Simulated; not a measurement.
Results of a calculation; reference values are marked as such.
All-electron atom: U7+ in [Xe] 4f14 5d10 6s1 6p6 (not the ground configuration).

Code: a radial shooting solver on a logarithmic mesh with Libxc functionals. Model: scalar-relativistic Kohn-Sham, r2SCAN, spin-polarised, spherical densities, finite nucleus; open shells are filled with parallel spins first (spin-orbit coupling, left out, can overturn this in heavy ions); meta-GGA in the generalised Kohn-Sham scheme; Fermi nuclear charge, rms radius 5.8571 fm.

Energy parts (eV):
total: -760657.38
kinetic: 893431.43
electron-nucleus: -1916435.93
Hartree: 275100.04
exchange-correlation: -12752.91

Orbitals (lengths in bohr, moments of r in powers of bohr; r(max) is where P^2 peaks):
orbital  occ.  eigenvalue (eV)    r(max)
1s up       1        -116144.9  0.008129
1s down     1        -116144.8  0.008129
2s up       1        -21831.20   0.04830
2s down     1        -21831.16   0.04830
2p up       3        -18162.68   0.04127
2p down     3        -18162.64   0.04127
3s up       1        -5598.845    0.1366
3s down     1        -5598.791    0.1366
3p up       3        -4576.585    0.1394
3p down     3        -4576.529    0.1394
3d up       5        -3684.782    0.1141
3d down     5        -3684.724    0.1141
4s up       1        -1506.134    0.3044
4s down     1        -1506.000    0.3044
4p up       3        -1170.839    0.3250
4p down     3        -1170.696    0.3250
4d up       5        -830.7919    0.3282
4d down     5        -830.6312    0.3282
4f up       7        -471.0969    0.2860
4f down     7        -470.9409    0.2860
5s up       1        -407.9712    0.6334
5s down     1        -407.7384    0.6336
5p up       3        -303.8059    0.7016
5p down     3        -303.5756    0.7017
5d up       5        -191.9315    0.7900
5d down     5        -191.4718    0.7893
6s up       1        -131.4804     1.309
6s down     0        -129.7397     1.311
6p up       3        -101.4414     1.504
6p down     3        -100.2163     1.511

The highest occupied level is 6p down at -100.22 eV. The configuration is held as typed, so some empty levels lie below it. The electron density at the nucleus is 6.762e+06 e/bohr^3 (large components only).

The run behind this needed 0.37 s (wall time) on one thread (processor not recorded).
